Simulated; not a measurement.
Here is a job for the program.
Input:
```yaml
crystal:
  periodic: [false, false, false]
  atoms:
    - {symbol: B, position_ang: [-0.00000000, -0.00000000, -0.77001619]}
    - {symbol: F, position_ang: [0.00000000, 0.00000000, 0.42778677]}
basis:
  gaussian:
    orbitals: 6-311++G__.json
hamiltonian:
  xc: r2scan
total_charge: 1
magnetization: {spin_polarized: true, initial_magnetization: 1}
```
The basis file holds 6-311++G** in the JSON format of the Basis Set Exchange.

What does this run give for the <S^2>, number of basis functions, total energy?


```json
{
 "<S^2>": "0.756",
 "number_of_basis_functions": "44",
 "total_energy": "-124.2378 Eh"
}
```
